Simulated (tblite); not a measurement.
Species: C₆H₆FOP.
Numbering: `[CH3:1][O:2][c:3]1[cH:4][cH:5][cH:6][p:7][c:8]1[F:9]` (hydrogens: H10, H11, H12 on C1; H13 on C4; H14 on C5; H15 on C6)

Computed with GFN2-xTB (tblite), gas phase: L-BFGS steps from a force-field or distance-geometry start until the largest atomic force falls under 0.01 eV/Å.

Step 4: E = -739.6741 eV
```
atom  x, y, z in Å  |  force x, y, z in eV/Å
C1     -2.4960   -0.2763   -0.0501    0.018  -0.012  -0.003
O2     -1.6103    0.7462    0.3469   -0.115   0.012   0.002
C3     -0.2710    0.5189    0.3117   -0.130  -0.045   0.007
C4      0.3082   -0.6759   -0.0973   -0.137  -0.183  -0.089
C5      1.6692   -0.9190   -0.1417   -0.044   0.012   0.021
C6      2.6263   -0.0042    0.2230   -0.201   0.091   0.012
P7      2.2715    1.5953    0.7885    0.123   0.270   0.115
C8      0.5350    1.5774    0.7267    0.130  -0.100  -0.050
F9     -0.0978    2.7087    1.1172    0.109   0.010   0.004
H10    -2.3396   -0.5520   -1.0967    0.033  -0.050  -0.026
H11    -3.5118    0.1082    0.0550    0.163   0.165   0.062
H12    -2.3956   -1.1580    0.5888    0.035  -0.058  -0.009
H13    -0.3411   -1.4746   -0.4058   -0.104  -0.129  -0.056
H14     1.9858   -1.8929   -0.4833    0.032  -0.080  -0.026
H15     3.6627   -0.2939    0.1529    0.089   0.096   0.035
```

Step 5: E = -739.6799 eV
```
atom  x, y, z in Å  |  force x, y, z in eV/Å
C1     -2.4947   -0.2767   -0.0505   -0.011  -0.016   0.005
O2     -1.6113    0.7457    0.3471   -0.074   0.021   0.003
C3     -0.2727    0.5166    0.3110   -0.092  -0.054   0.004
C4      0.3062   -0.6787   -0.0980   -0.123  -0.085  -0.058
C5      1.6676   -0.9178   -0.1415   -0.077  -0.060  -0.003
C6      2.6215   -0.0031    0.2230   -0.050   0.198   0.057
P7      2.2724    1.5992    0.7903    0.061   0.144   0.065
C8      0.5356    1.5730    0.7246    0.188  -0.044  -0.023
F9     -0.0920    2.7057    1.1162    0.049   0.046   0.014
H10    -2.3386   -0.5535   -1.0969    0.028  -0.040  -0.027
H11    -3.5079    0.1130    0.0569    0.136   0.134   0.048
H12    -2.3944   -1.1590    0.5880    0.026  -0.051  -0.007
H13    -0.3420   -1.4749   -0.4064   -0.147  -0.201  -0.081
H14     1.9856   -1.8917   -0.4826    0.036  -0.075  -0.025
H15     3.6604   -0.2898    0.1543    0.049   0.083   0.029
```

Step 6: E = -739.6892 eV
```
atom  x, y, z in Å  |  force x, y, z in eV/Å
C1     -2.4923   -0.2781   -0.0511   -0.034  -0.013   0.009
O2     -1.6144    0.7452    0.3476    0.059   0.013   0.000
C3     -0.2771    0.5104    0.3094    0.037   0.065   0.040
C4      0.2994   -0.6851   -0.1002   -0.093  -0.051  -0.046
C5      1.6618   -0.9174   -0.1413    0.044   0.027   0.029
C6      2.6130    0.0041    0.2247    0.034   0.118   0.039
P7      2.2751    1.6094    0.7949   -0.024  -0.079  -0.025
C8      0.5407    1.5633    0.7201    0.098   0.044   0.020
F9     -0.0792    2.7004    1.1145   -0.039   0.056   0.013
H10    -2.3360   -0.5573   -1.0976    0.007  -0.010  -0.009
H11    -3.4973    0.1257    0.0618    0.033   0.058   0.017
H12    -2.3915   -1.1620    0.5863    0.002  -0.024  -0.004
H13    -0.3477   -1.4810   -0.4095   -0.144  -0.223  -0.085
H14     1.9860   -1.8906   -0.4818    0.035  -0.037  -0.013
H15     3.6552   -0.2791    0.1578   -0.015   0.055   0.016
```

Step 7: E = -739.6917 eV
```
atom  x, y, z in Å  |  force x, y, z in eV/Å
C1     -2.4922   -0.2788   -0.0511   -0.001   0.004   0.009
O2     -1.6148    0.7455    0.3478    0.076   0.005   0.000
C3     -0.2778    0.5100    0.3098    0.074  -0.005   0.005
C4      0.2955   -0.6883   -0.1020   -0.012  -0.017  -0.022
C5      1.6612   -0.9167   -0.1406   -0.030  -0.004   0.007
C6      2.6110    0.0074    0.2256    0.061   0.045   0.019
P7      2.2764    1.6121    0.7963   -0.037  -0.091  -0.033
C8      0.5433    1.5616    0.7193    0.026   0.073   0.033
F9     -0.0765    2.7002    1.1144   -0.039   0.033   0.004
H10    -2.3352   -0.5586   -1.0980   -0.003   0.002   0.006
H11    -3.4938    0.1303    0.0634   -0.006   0.036   0.009
H12    -2.3907   -1.1633    0.5859   -0.007  -0.008  -0.005
H13    -0.3519   -1.4868   -0.4120   -0.086  -0.152  -0.058
H14     1.9869   -1.8914   -0.4820    0.026   0.028   0.011
H15     3.6542   -0.2753    0.1590   -0.041   0.050   0.013
```

Problem. Estimate the geometry and energy of step 8. (The exact step hangs on the optimiser's Hessian estimate; all steps are aligned on step 7, rigid shifts and turns removed.)

Solution. E = -739.6931 eV, largest force 0.076 eV/Å
```
atom  x, y, z in Å  |  force x, y, z in eV/Å
C1     -2.4919   -0.2790   -0.0510    0.016   0.025   0.012
O2     -1.6137    0.7458    0.3479    0.069  -0.013  -0.003
C3     -0.2769    0.5095    0.3101    0.073  -0.018  -0.007
C4      0.2932   -0.6909   -0.1036   -0.014  -0.037  -0.020
C5      1.6601   -0.9163   -0.1401   -0.004  -0.010  -0.002
C6      2.6104    0.0096    0.2262   -0.008  -0.038  -0.010
P7      2.2767    1.6125    0.7966   -0.016  -0.045  -0.018
C8      0.5450    1.5620    0.7194   -0.041   0.035   0.019
F9     -0.0755    2.7006    1.1143   -0.038   0.022   0.000
H10    -2.3348   -0.5592   -1.0981   -0.009   0.011   0.016
H11    -3.4919    0.1337    0.0646   -0.012   0.018   0.004
H12    -2.3904   -1.1642    0.5855   -0.012   0.007  -0.005
H13    -0.3557   -1.4927   -0.4144   -0.006  -0.046  -0.019
H14     1.9880   -1.8912   -0.4818    0.020   0.057   0.022
H15     3.6531   -0.2721    0.1600   -0.018   0.034   0.008
```

The energy changes by -0.0014 eV. The first-order estimate −F·Δx gives -0.0021 eV and the mean of the old and new forces, exact on a quadratic surface, -0.0014 eV. The step makes an angle of 47° with the force vector and moves no atom by more than 0.007 Å.
